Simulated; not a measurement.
The phosphorus ion P+, 14 electrons, occupied as [Ne] 3s2 3p2 (the NIST ground configuration). Calculated with a radial shooting solver on a logarithmic mesh with Libxc functionals: non-relativistic Kohn-Sham, LDA (Slater exchange, Perdew-Wang correlation), spin-polarised, spherical densities, point nucleus; open shells are filled with parallel spins first.

X-ray form factor f0, the Fourier transform of the density (f0(0) = 14):

sin(theta)/lambda (1/angstrom),f0 (electrons)
0.05,13.634
0.1,12.688
0.15,11.494
0.2,10.349
0.25,9.393
0.3,8.640
0.4,7.531
0.5,6.634
0.6,5.786
0.8,4.254
1,3.108
1.25,2.222
1.5,1.746
2,1.329

Run time: the run behind this took 0.08 s of wall time on one thread (processor not recorded).
